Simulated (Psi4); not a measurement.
C₇H₁₅, charge +1, singlet, geometry from GFN2-xTB (a state made from the parent by changing its charge); CCSD(T)/STO-3G in Psi4 1.11.

Psi4 was given this input:
```
memory 2 GB

molecule {
1 1
  C     2.93156522   -0.83185398    1.01251503
  C     2.26884879   -0.23197949   -0.22489469
  C     1.25953278    0.76974812    0.00572995
  C     0.10591442    0.97337014   -0.80886193
  C    -0.86202049    0.07167935    0.05920992
  C    -2.28172790    0.22066413   -0.50761965
  C    -3.22209799   -0.67730605    0.28378155
  H     2.23150466   -1.48014098    1.53368996
  H     3.26479907   -0.05936472    1.70019209
  H     3.79191162   -1.42769989    0.72414742
  H     1.95620691   -0.99491178   -0.94376323
  H     3.04338467    0.36171671   -0.75153622
  H     1.35630032    1.36849555    0.90753640
  H    -0.28779027    1.98725508   -0.80767628
  H     0.16535363    0.56456679   -1.81506205
  H    -0.86628763    0.38496040    1.10352167
  H    -0.55349450   -0.97140043    0.00011014
  H    -2.60603454    1.25815471   -0.42992019
  H    -2.28933410   -0.06544629   -1.55940417
  H    -3.25016264   -0.39503852    1.33289034
  H    -4.22584045   -0.57545062   -0.12235013
  H    -2.93060553   -1.72162958    0.20846343
}

set basis sto-3g
set freeze_core true
set mp2_type conv
set scf_type pk
set puream true
set d_convergence 1e-8

energy('ccsd(t)')
print_variables()
```

What the program printed (banner, timings and long lists left out):

```
   => Loading Basis Set <=

    Name: STO-3G
    Role: ORBITAL
    Keyword: BASIS

         ---------------------------------------------------------
                                   SCF
               by Justin Turney, Rob Parrish, Andy Simmonett
                          and Daniel G. A. Smith
                              RHF Reference
         ---------------------------------------------------------

  ==> Geometry <==

    Molecular point group: c1
    Full point group: C1

    Geometry (in Angstrom), charge = 1, multiplicity = 1:

       Center              X                  Y                   Z               Mass
    ------------   -----------------  -----------------  -----------------  -----------------
         C            2.919552205725    -0.849531148855     1.023334334419    12.000000000000
         C            2.256835775725    -0.249656658855    -0.214075385581    12.000000000000
         C            1.247519765725     0.752070951145     0.016549254419    12.000000000000
         C            0.093901405725     0.955692971145    -0.798042625581    12.000000000000
         C           -0.874033504275     0.054002181145     0.070029224419    12.000000000000
         C           -2.293740914275     0.202986961145    -0.496800345581    12.000000000000
         C           -3.234111004275    -0.694983218855     0.294600854419    12.000000000000
         H            2.219491645725    -1.497818148855     1.544509264419     1.007825032230
         H            3.252786055725    -0.077041888855     1.711011394419     1.007825032230
         H            3.779898605725    -1.445377058855     0.734966724419     1.007825032230
         H            1.944193895725    -1.012588948855    -0.932943925581     1.007825032230
         H            3.031371655725     0.344039541145    -0.740716915581     1.007825032230
         H            1.344287305725     1.350818381145     0.918355704419     1.007825032230
         H           -0.299803284275     1.969577911145    -0.796856975581     1.007825032230
         H            0.153340615725     0.546889621145    -1.804242745581     1.007825032230
         H           -0.878300644275     0.367283231145     1.114340974419     1.007825032230
         H           -0.565507514275    -0.989077598855     0.010929444419     1.007825032230
         H           -2.618047554275     1.240477541145    -0.419100885581     1.007825032230
         H           -2.301347114275    -0.083123458855    -1.548584865581     1.007825032230
         H           -3.262175654275    -0.412715688855     1.343709644419     1.007825032230
         H           -4.237853464275    -0.593127788855    -0.111530825581     1.007825032230
         H           -2.942618544275    -1.739306748855     0.219282734419     1.007825032230

  Running in c1 symmetry.

  Rotational constants: A =      0.18665  B =      0.03390  C =      0.03053 [cm^-1]
  Rotational constants: A =   5595.60148  B =   1016.32374  C =    915.19302 [MHz]
  Nuclear repulsion =  308.049875027440805

  Charge       = 1
  Multiplicity = 1
  Electrons    = 56
  Nalpha       = 28
  Nbeta        = 28

  ==> Algorithm <==

  SCF Algorithm Type is PK.
  DIIS enabled.
  MOM disabled.
  Fractional occupation disabled.
  Guess Type is SAD.
  Energy threshold   = 1.00e-08
  Density threshold  = 1.00e-08
  Integral threshold = 1.00e-12

  ==> Primary Basis <==

  Basis Set: STO-3G
    Blend: STO-3G
    Number of shells: 36
    Number of basis functions: 50
    Number of Cartesian functions: 50
    Spherical Harmonics?: true
    Max angular momentum: 1

  ==> Integral Setup <==

  Using in-core PK algorithm.
   Calculation information:
      Number of atoms:                  22
      Number of AO shells:              36
      Number of primitives:            108
      Number of atomic orbitals:        50
      Number of basis functions:        50

      Integral cutoff                 1.00e-12
      Number of threads:                 1

[...]
  @RHF Final Energy:  -270.35264511811533
    Total Energy =                       -270.3526451181153334
[...]
     7        -0.471761010300334    4.470e-04    0.010532    0.066125    0.066125    0.141809
     8        -0.471753351794451    1.912e-04    0.010555    0.066271    0.066271    0.141831
     9        -0.471754594502211    7.528e-05    0.010557    0.066285    0.066285    0.141836
    10        -0.471756315002509    3.509e-05    0.010558    0.066293    0.066293    0.141840
    11        -0.471756657823309    1.513e-05    0.010556    0.066282    0.066282    0.141841
    12        -0.471756171471666    4.614e-06    0.010557    0.066284    0.066284    0.141841
    13        -0.471755842897733    2.152e-06    0.010556    0.066283    0.066283    0.141841
    14        -0.471755749646311    8.345e-07    0.010556    0.066283    0.066283    0.141841
    15        -0.471755711433616    4.318e-07    0.010556    0.066282    0.066282    0.141841
    16        -0.471755722554026    2.009e-07    0.010556    0.066282    0.066282    0.141841
    17        -0.471755733638121    8.074e-08    0.010556    0.066282    0.066282    0.141841

    Iterations converged.

    Largest TIA Amplitudes:
             20   0         0.0442524741
             11   0         0.0312379746
              9   0         0.0230361160
             17   0        -0.0154767760
             16   0        -0.0093719622
              6   0        -0.0092890672
              8   0        -0.0090823551
             12   0         0.0088909991
              7   0        -0.0088184875
             14   0        -0.0075498976

    Largest TIjAb Amplitudes:
     20  20   0   0        -0.0263758975
     17  17  12  12        -0.0262241396
     11  11   2   2        -0.0249891236
     19  19  21  21        -0.0244160536
     11  11   0   0        -0.0233637020
      9   9   3   3        -0.0224841856
     11  20   0   0        -0.0215997974
     20  11   0   0        -0.0215997974
      0   0   0   0        -0.0202484784
      9   9   0   0        -0.0191337942

    SCF energy       (wfn)                    = -270.352645118115333
    Reference energy (file100)                = -270.352645118117039

    Opposite-spin MP2 correlation energy      =   -0.316590792057005
    Same-spin MP2 correlation energy          =   -0.044264483967832
    Singles MP2 correlation energy            =   -0.000000000000000
    MP2 correlation energy                    =   -0.360855276024837
      * MP2 total energy                      = -270.713500394141874

    Opposite-spin CCSD correlation energy     =   -0.432246261139131
    Same-spin CCSD correlation energy         =   -0.039509472498989
    Singles CCSD correlation energy           =    0.000000000000000
    CCSD correlation energy                   =   -0.471755733638121
      * CCSD total energy                     = -270.824400851755172

            **************************
            *                        *
            *        CCTRIPLES       *
            *                        *
            **************************

    Wave function   =    CCSD_T
    Reference wfn   =      RHF

    Nuclear Rep. energy (wfn)                =  308.049875027440805
    SCF energy          (wfn)                = -270.352645118115333
    Reference energy    (file100)            = -270.352645118117039
    CCSD energy         (file100)            =   -0.471755733638121
    Total CCSD energy   (file100)            = -270.824400851755172

    Number of ijk index combinations:             1771
    Approx. words needed per explicit thread:           42592
    Number of threads for explicit ijk threading:    1

    MKL num_threads set to 1 for explicit threading.

    (T) energy                                =   -0.005281117902374
      * CCSD(T) total energy                  = -270.829681969657543

  Variable Map:
  ----------------------------------------------------------------------------
[...]
  Array Variable Map:
  ----------------------------------------------------------------------------
[...]
[...]
```
